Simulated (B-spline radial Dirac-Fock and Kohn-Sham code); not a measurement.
Pa¹⁶⁺: scattering cross sections and density moments

System: protactinium as Pa¹⁶⁺, [Xe] 4f14 5d7.

Model: relativistic Hartree-Fock (Dirac-Fock) wave functions, averaged over the configuration. Program: a radial atomic solver.

- Sum of ⟨r⟩: 26.12 bohr
- Sum of ⟨r²⟩: 15.37 bohr²
- Sum of ⟨1/r⟩: 760.09 per bohr
- Langevin diamagnetic susceptibility: -12.2 × 10⁻⁶ cm³/mol
- Lamb shielding (α²/3)Σ⟨1/r⟩: 13490 ppm

Coherent scattering is the Thomson cross section weighted by f₀², without anomalous dispersion; incoherent scattering is Klein-Nishina weighted by S. The Lamb formula is the non-relativistic shielding expression. Electron correlation is left out. A dash stands where the photon energy is too low for the impulse approximation behind that column.

```tsv
hν (keV)	coherent (b)	incoherent (b)	incoherent per electron (b)
1	3706	–	–
2	3601	–	–
5	3021	3.743	0.0499
8.0478	2361	7.096	0.0946
20	1005	16.87	0.225
50	290.0	26.69	0.356
100	95.36	29.49	0.393
1000	1.401	15.62	0.208
```

Incoherent scattering overtakes coherent scattering between 100 and 1000 keV.

Values without a named source are computed, but for edge energies of neutral atoms, which are taken from tables.
